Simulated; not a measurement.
Reaction (formal exchange of groups at a B–Ge bond): `C[BH][GeH2][CH3]` + `O[SiH2]I` → `CB[SiH](O)I` + `[CH3][GeH3]`

Isolated molecules relaxed with PBE0-D4/def2-TZVP; ΔE leaves out vibrations. CCSD(T)/CBS is the MP2 limit (def2-TZVPP, def2-QZVPP) plus CCSD(T) − MP2 in def2-TZVPP, frozen cores. def2 core potentials past Kr. For Ge, I outer-core shells are correlated without core-valence functions, which leaves a few kJ/mol of doubt a bond. Scalar relativity is left out up to krypton. Each species was taken in one conformer, which may not be the lowest.

```
           species  CCSD(T)/CBS(def2) energy (Eh)
`C[BH][GeH2][CH3]`                    -2182.41408
        `O[SiH2]I`                     -663.58059
     `CB[SiH](O)I`                     -728.22843
     `[CH3][GeH3]`                    -2117.76728
```

(1) Work out ΔE.

Largest T1 diagnostic among the species: 0.011.

Answers

(1) ΔE = (-728.22843) + (-2117.76728) − (-2182.41408) − (-663.58059) = -0.00104 Eh = -0.03 eV.

From PBE to PBE0 (25 % exact exchange), in def2-TZVPP and without D4, ΔE moves by +0.04 eV. In def2-TZVPP, CCSD(T) changes the Hartree–Fock value by −0.09 eV (the triples alone add −0.03 eV) and MP2 changes it by −0.09 eV.

Wall times of runs on species here (6 to 13 atoms): PBE0-D4/def2-TZVPP single point (4 runs), 2.8 to 14 s each; CCSD(T)/def2-TZVPP single point (4 runs), 32 s to 4.7 min each. They ran on 2 to 4 threads of various AMD EPYC and Arm Neoverse processors (where recorded). Some hosts were shared, and the program was a development build.
